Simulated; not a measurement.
The multiplicity was assumed; other spin states weren't computed.

Method: frozen-core CCSD(T)/def2-SVPD // PBE0-D3(BJ)/def2-SVP. The restricted HF reference is unstable towards unrestricted orbitals.

Input:
```yaml
crystal:
  periodic: [false, false, false]
  atoms:
    - { symbol: B, position_ang: [-0.758768, 1.210364, 0.664194] }
    - { symbol: B, position_ang: [0.519212, 1.521263, -0.412801] }
    - { symbol: B, position_ang: [-0.520657, -1.520764, 0.412833] }
    - { symbol: B, position_ang: [1.012886, -0.900927, 0.971401] }
    - { symbol: B, position_ang: [-1.012857, 0.899475, -0.970707] }
    - { symbol: B, position_ang: [0.815991, 0.787241, 1.095439] }
    - { symbol: B, position_ang: [-0.467384, -0.231543, 1.4885] }
    - { symbol: B, position_ang: [0.759214, -1.209709, -0.663223] }
    - { symbol: B, position_ang: [-0.815366, -0.788768, -1.095898] }
    - { symbol: B, position_ang: [0.466986, 0.231695, -1.488474] }
    - { symbol: B, position_ang: [1.6317, 0.189201, -0.246115] }
    - { symbol: B, position_ang: [-1.630857, -0.187527, 0.244951] }
basis:
  gaussian: { orbitals: def2-SVPD }
correlation:
  method: ccsd_t
```

Output:

```
Functional definition: HF
2388 factors; integrals over basis functions are off by at most 3.0e-4 eV
mean field evaluation 1: about -8026.0835 eV, gradient 5.2e1 eV
mean field evaluation 2: about -8028.5711 eV, gradient 5.0e1 eV
mean field evaluation 4: about -8036.1401 eV, gradient 7.2e0 eV
mean field evaluation 8: about -8036.3853 eV, gradient 1.6e-1 eV
mean field evaluation 16: about -8031.2307 eV, gradient 3.3e1 eV
mean field evaluation 32: about -8036.1402 eV, gradient 1.1e0 eV
mean field evaluation 64: about -8025.9561 eV, gradient 5.4e1 eV
mean field evaluation 96: about -8035.5247 eV, gradient 2.1e0 eV
mean field evaluation 128: about -8035.5268 eV, gradient 7.0e-2 eV
mean field evaluation 160: about -8034.6942 eV, gradient 1.5e-1 eV
mean field evaluation 192: about -8034.8006 eV, gradient 4.0e-1 eV
mean field evaluation 224: about -8034.8905 eV, gradient 1.1e0 eV
mean field evaluation 256: about -8034.8141 eV, gradient 3.1e-4 eV
mean field evaluation 288: about -8032.4875 eV, gradient 3.9e0 eV
mean field -8036.38567006 eV, -295.3317261167 hartree, gradient 4.4e-6 eV, S^2 0.000000; 15 other end points of the search recorded, 0 dependent functions left out; unrestricted orbitals would lower it
mean field evaluation 320: about -8036.7429 eV, gradient 2.3e0 eV
mean field evaluation 352: about -8040.4091 eV, gradient 5.9e-2 eV
mean field evaluation 384: about -8036.8445 eV, gradient 1.9e0 eV
mean field evaluation 416: about -8040.4149 eV, gradient 2.2e-4 eV
mean field evaluation 448: about -8036.3466 eV, gradient 1.2e1 eV
mean field evaluation 480: about -8039.3004 eV, gradient 5.2e0 eV
mean field evaluation 512: about -8039.9403 eV, gradient 9.6e-1 eV
mean field evaluation 544: about -8040.3176 eV, gradient 1.3e0 eV
mean field evaluation 576: about -8038.1359 eV, gradient 2.7e0 eV
determinant -8036.38567006 eV, -295.3317261167 hartree, with singles and doubles -8068.72990793 eV, -296.5203549350 hartree
determinant -8035.55316815 eV, -295.3011322361 hartree, with singles and doubles -8067.94839285 eV, -296.4916347855 hartree
determinant -8035.52680743 eV, -295.3001634974 hartree, with singles and doubles -8067.94225096 eV, -296.4914090753 hartree
determinant -8035.01173252 eV, -295.2812348436 hartree, with singles and doubles -8067.08705613 eV, -296.4599812447 hartree
determinant -8034.81410557 eV, -295.2739721870 hartree, with singles and doubles -8066.87022783 eV, -296.4520129518 hartree
determinant -8034.69479847 eV, -295.2695877322 hartree, with singles and doubles -8066.72371979 eV, -296.4466288805 hartree
unrestricted determinant -8040.41413450 eV, -295.4797694544 hartree, S^2 3.2619
12 core orbitals not correlated
reference -8036.38567006 eV, -295.3317261167 hartree; 18, 18 occupied and 210, 210 virtual orbitals, 2388 factors
second order -36.37846604 eV of doubles, -0.00000000 eV of singles
cycle   1  -32.19630434 eV  change   -3.9e-1 eV  update   3.6e-2
cycle   2  -32.26230669 eV  change   -6.6e-2 eV  update   1.1e-2
cycle   3  -32.24330084 eV  change    1.9e-2 eV  update   4.5e-3
cycle   4  -32.24895897 eV  change   -5.7e-3 eV  update   2.1e-3
cycle   5  -32.25066238 eV  change   -1.7e-3 eV  update   9.4e-4
cycle   6  -32.25008073 eV  change    5.8e-4 eV  update   7.5e-4
cycle   7  -32.25155063 eV  change   -1.5e-3 eV  update   6.2e-4
cycle   8  -32.25136484 eV  change    1.9e-4 eV  update   5.5e-4
cycle   9  -32.25175925 eV  change   -3.9e-4 eV  update   5.0e-4
cycle  10  -32.25179819 eV  change   -3.9e-5 eV  update   3.5e-4
cycle  11  -32.25127208 eV  change    5.3e-4 eV  update   2.7e-4
cycle  12  -32.25143229 eV  change   -1.6e-4 eV  update   1.6e-4
cycle  13  -32.25132897 eV  change    1.0e-4 eV  update   1.2e-4
cycle  14  -32.25147727 eV  change   -1.5e-4 eV  update   6.4e-5
cycle  15  -32.25150138 eV  change   -2.4e-5 eV  update   3.6e-5
perturbative correction -3.71105495 eV, -0.1363787540 hartree
Total energy: -8072.34822638 eV, -296.6533256855 hartree
```

Cost: very roughly 10 core-minutes.
